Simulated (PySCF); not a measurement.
GePH3ClO4F

The system: GePH3ClO4F, a molecule drawn to mimic a surface site (built as: Ge site whose three back bonds go to Cl, H, OP(=O)(OH)2; end group F); neutral, singlet. The structure, one conformer, was relaxed in the gas phase by PBE0-D3(BJ)/def2-SVP. No frequency run checks that it is a minimum.

SMILES: O=P(O)(O)[O][GeH]([F])[Cl]

```
atom   x (Å)   y (Å)   z (Å)
 Ge1   1.880  -0.140  -0.175
 Cl2   1.820  -2.274  -0.164
  O3   0.248   0.418  -0.647
  P4  -0.914   0.172   0.447
  O5  -0.330  -0.176   1.758
  O6  -1.807   1.486   0.416
  O7  -1.898  -0.890  -0.245
  F8   2.817   0.318  -1.544
  H9   2.463   0.494   1.072
 H10  -2.268   1.623  -0.422
 H11  -1.515  -1.778  -0.268
```

Shieldings: GIAO PBE0/pcSseg-1. Shifts are against computed references at the same level: H TMS (σ 31.27 ppm). Core levels by delta-SCF with SCAN, pcX-2 on the ionised atom and pcseg-1 elsewhere, spin-free X2C (2p3/2 is the spin-free 2p value less a third of a first-order spin-orbit splitting); from the vacuum level, for chosen atoms.

Problem. Give the NMR and core-level values of the distinct atoms.

Solution. 
```
atoms               bonded to  σ (ppm)  δ (ppm)  core level (eV)
  Ge1  1 Cl + 1 F + 1 O + 1 H   1330.2        -                -
  Cl2                    1 Ge    851.2        -     2p3/2 206.55
   O3              1 Ge + 1 P    158.4        -        1s 539.14
   P4                     4 O    317.1        -     2p3/2 140.70
   O5                     1 P    161.1        -        1s 537.57
   O6               1 P + 1 H    236.2        -                -
   O7               1 P + 1 H    214.6        -                -
   F8                    1 Ge    317.0        -        1s 692.18
   H9                    1 Ge    24.79     6.47                -
  H10                     1 O    27.77     3.50                -
  H11                     1 O    27.79     3.47                -
```

Values are those of this one static structure; atoms that internal rotation interchanges would show their mean in an NMR spectrum.

Problem. Which of O3, O5 holds its core electrons tightest, and by how much against the loosest?

Solution. O3 (bonded to 1 Ge + 1 P), by 1.57 eV over O5 (bonded to 1 P).

Problem. By CAM-B3LYP/def2-SVPD (TDDFT singlets, Tamm-Dancoff triplets, ionisation by delta-SCF), where does absorption start, and what does vertical ionisation take?

Solution. The lowest singlet lies at 7.48 eV (f 0.023), the strongest of the first 6 at 8.39 eV (f 0.052), the lowest triplet at 6.88 eV; vertical ionisation takes 11.62 eV.

Shieldings and excitations lack spin-orbit coupling, which matters at and next to atoms heavier than Zn.

Cost: 3 timed runs behind this (inputs of 11 atoms) took 39 s to 8.8 min of wall time each, on one thread of Arm Neoverse V1. Among them: PBE0/pcSseg-1 NMR shielding, 39 s; TDDFT CAM-B3LYP/def2-SVPD, 8.8 min. The times give a sense of scale, and aren't a controlled comparison. The hosts were shared, so the times are rough.
